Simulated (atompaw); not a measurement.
Building the PAW (atompaw) potential for N (Z = 7) (PBEsol, scalar-relativistic).

```json
{
  "Element": "nitrogen",
  "Generator": "atompaw 4.2.0.5",
  "Type": "PAW",
  "Functional": "PBEsol",
  "Relativity": "scalar-relativistic",
  "Frozen core": "[He]",
  "Valence charge": "5",
  "Reference configuration": "2s1 2p4",
  "Partial waves": "2s (bound): rc 1.10 bohr; 2s channel at -0.65 Ry: rc 1.65 bohr; 2p (bound): rc 1.65 bohr; 2p channel at 0.5 Ry: rc 1.65 bohr",
  "Local potential": "bessel scheme, radius 1.30 bohr",
  "Core correction": "smooth core density matched at 1.25 bohr",
  "Augmentation charge": "sinc compensation charge, radius 1.60 bohr; PAW radius 1.65 bohr; waves and projectors: custom rrkj vanderbiltortho"
}
```

All-electron outer shells of the reference configuration (PBEsol, scalar-relativistic, ld1.x):

```tsv
shell	level (eV)	outermost node (bohr)	outermost maximum (bohr)
1s	-383.89	–	0.15
2s	-18.91	0.32	1.02
2p	-7.46	–	0.97
```

(1) Estimate the cutoffs (Ry, on a coarse ladder) from which the occupation-weighted sum of valence levels, in a spherical-Bessel basis at the reference potential, stays within 10 and 1 mRy of its value at 400 Ry.

(2) Does the potential have ghost states?

(3) Is the overlap operator S = 1 + Σ q|β⟩⟨β| positive definite (Bessel basis up to 400 Ry)?

(4) Which valence shell sets the plane-wave cutoff?

Results:

(1) 25 Ry and 40 Ry.

(2) No extra level below or beside the all-electron valence levels (s, p, d, f tested).

(3) Yes: its lowest eigenvalue is 0.21 (s channel).

(4) 2p: its level needs 30 Ry to come within 1 mRy, against 15 Ry for 2s.

Run time: the atompaw run behind this took 2.4 s of wall time on one thread (processor not recorded).
